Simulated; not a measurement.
Ni tetraethynylporphyrin (C₂₈H₁₂N₄Ni). Total charge 0; triplet. Geometry PBE-D4/def2-SVP; atoms count from 1.

Cartesian coordinates in Å:
```
C -4.783 -0.713 -3.749
C -3.825 -0.565 -2.997
C -2.710 -0.394 -2.122
C -1.866 -1.510 -1.899
C -2.073 -2.797 -2.507
C -1.062 -3.613 -2.055
C -0.249 -2.814 -1.178
N -0.747 -1.527 -1.087
C 0.900 -3.306 -0.510
C 1.264 -4.669 -0.727
C 1.576 -5.841 -0.915
C 1.708 -2.534 0.357
C 2.878 -3.050 1.036
C 3.385 -2.014 1.774
C 2.516 -0.880 1.537
N 1.499 -1.212 0.672
C 2.707 0.392 2.126
C 3.820 0.563 3.004
C 4.776 0.710 3.758
C 1.865 1.509 1.900
C 2.075 2.798 2.505
C 1.065 3.615 2.051
C 0.252 2.815 1.174
N 0.748 1.527 1.086
C -0.897 3.308 0.506
C -1.258 4.672 0.720
C -1.570 5.844 0.904
C -1.707 2.535 -0.358
C -2.880 3.049 -1.034
C -3.388 2.012 -1.770
C -2.519 0.878 -1.533
N -1.500 1.211 -0.671
H -5.627 -0.843 -4.411
H -2.893 -3.037 -3.193
H -0.875 -4.666 -2.291
H 1.852 -6.873 -1.079
H 3.249 -4.076 0.946
H 4.265 -1.999 2.426
H 5.618 0.838 4.423
H 2.894 3.038 3.190
H 0.879 4.668 2.285
H -1.844 6.877 1.066
H -3.251 4.075 -0.944
H -4.269 1.997 -2.420
Ni 0.000 0.000 0.000
```

Single mean-field runs in def2-SVP are fitted with def2-universal-jkfit. At PBE0-D4/def2-SVP a singlet of charge 0 lies 0.13 eV below the triplet, each at its own geometry.

Q: Estimate the Mulliken populations of the heavy atoms from the PBE0/def2-SVP orbitals of the program.

A: 
```json
{"atom": "C1", "charge (e)": "-0.44", "spin (α − β)": "0.00", "d electrons": "–"}
{"atom": "C2", "charge (e)": "0.29", "spin (α − β)": "0.00", "d electrons": "–"}
{"atom": "C3", "charge (e)": "-0.01", "spin (α − β)": "0.00", "d electrons": "–"}
{"atom": "C4", "charge (e)": "0.12", "spin (α − β)": "0.00", "d electrons": "–"}
{"atom": "C5", "charge (e)": "-0.01", "spin (α − β)": "0.00", "d electrons": "–"}
{"atom": "C6", "charge (e)": "-0.01", "spin (α − β)": "0.00", "d electrons": "–"}
{"atom": "C7", "charge (e)": "0.12", "spin (α − β)": "0.00", "d electrons": "–"}
{"atom": "N8", "charge (e)": "-0.41", "spin (α − β)": "0.05", "d electrons": "–"}
{"atom": "C9", "charge (e)": "-0.01", "spin (α − β)": "0.00", "d electrons": "–"}
{"atom": "C10", "charge (e)": "0.29", "spin (α − β)": "0.00", "d electrons": "–"}
{"atom": "C11", "charge (e)": "-0.44", "spin (α − β)": "0.00", "d electrons": "–"}
{"atom": "C12", "charge (e)": "0.11", "spin (α − β)": "0.00", "d electrons": "–"}
{"atom": "C13", "charge (e)": "0.00", "spin (α − β)": "0.00", "d electrons": "–"}
{"atom": "C14", "charge (e)": "0.00", "spin (α − β)": "0.00", "d electrons": "–"}
{"atom": "C15", "charge (e)": "0.11", "spin (α − β)": "0.00", "d electrons": "–"}
{"atom": "N16", "charge (e)": "-0.39", "spin (α − β)": "0.05", "d electrons": "–"}
{"atom": "C17", "charge (e)": "-0.01", "spin (α − β)": "0.00", "d electrons": "–"}
{"atom": "C18", "charge (e)": "0.29", "spin (α − β)": "0.00", "d electrons": "–"}
{"atom": "C19", "charge (e)": "-0.44", "spin (α − β)": "0.00", "d electrons": "–"}
{"atom": "C20", "charge (e)": "0.12", "spin (α − β)": "0.00", "d electrons": "–"}
{"atom": "C21", "charge (e)": "-0.01", "spin (α − β)": "0.00", "d electrons": "–"}
{"atom": "C22", "charge (e)": "-0.01", "spin (α − β)": "0.00", "d electrons": "–"}
{"atom": "C23", "charge (e)": "0.12", "spin (α − β)": "0.00", "d electrons": "–"}
{"atom": "N24", "charge (e)": "-0.41", "spin (α − β)": "0.05", "d electrons": "–"}
{"atom": "C25", "charge (e)": "-0.01", "spin (α − β)": "0.00", "d electrons": "–"}
{"atom": "C26", "charge (e)": "0.29", "spin (α − β)": "0.00", "d electrons": "–"}
{"atom": "C27", "charge (e)": "-0.44", "spin (α − β)": "0.00", "d electrons": "–"}
{"atom": "C28", "charge (e)": "0.11", "spin (α − β)": "0.00", "d electrons": "–"}
{"atom": "C29", "charge (e)": "0.00", "spin (α − β)": "0.00", "d electrons": "–"}
{"atom": "C30", "charge (e)": "0.00", "spin (α − β)": "0.00", "d electrons": "–"}
{"atom": "C31", "charge (e)": "0.11", "spin (α − β)": "0.00", "d electrons": "–"}
{"atom": "N32", "charge (e)": "-0.39", "spin (α − β)": "0.05", "d electrons": "–"}
{"atom": "Ni45", "charge (e)": "0.85", "spin (α − β)": "1.80", "d electrons": "8.18"}
```
Mulliken values depend strongly on the basis.

Q: Where does the spin sit?

A: Summed by element: C -0.02, N 0.21, H 0.00, Ni 1.80, of 2 unpaired in all. Largest on single atoms: Ni45 1.80, N16 0.05, N32 0.05.

Q: And the Mayer bond orders between heavy atoms (over 0.3)?

A: N8–Ni45 0.51 (2.02 Å); N16–Ni45 0.49 (2.04 Å); N24–Ni45 0.51 (2.02 Å); N32–Ni45 0.49 (2.04 Å); C1–C2 2.44 (1.23 Å); C2–C3 1.02 (1.43 Å); C3–C4 1.27 (1.42 Å); C3–C31 1.27 (1.41 Å); C4–C5 1.19 (1.44 Å); C4–N8 1.26 (1.38 Å); C5–C6 1.52 (1.38 Å); C6–C7 1.19 (1.44 Å); C7–N8 1.26 (1.38 Å); C7–C9 1.27 (1.42 Å); C9–C10 1.02 (1.43 Å); C9–C12 1.27 (1.41 Å); C10–C11 2.44 (1.23 Å); C12–C13 1.18 (1.45 Å); C12–N16 1.27 (1.38 Å); C13–C14 1.53 (1.37 Å); C14–C15 1.18 (1.45 Å); C15–N16 1.27 (1.38 Å); C15–C17 1.27 (1.41 Å); C17–C18 1.02 (1.43 Å); C17–C20 1.27 (1.42 Å); C18–C19 2.44 (1.23 Å); C20–C21 1.19 (1.44 Å); C20–N24 1.26 (1.38 Å); C21–C22 1.52 (1.38 Å); C22–C23 1.19 (1.44 Å); C23–N24 1.26 (1.38 Å); C23–C25 1.27 (1.42 Å); C25–C26 1.02 (1.43 Å); C25–C28 1.27 (1.41 Å); C26–C27 2.44 (1.23 Å); C28–C29 1.18 (1.45 Å); C28–N32 1.27 (1.38 Å); C29–C30 1.53 (1.37 Å); C30–C31 1.18 (1.45 Å); C31–N32 1.27 (1.38 Å).
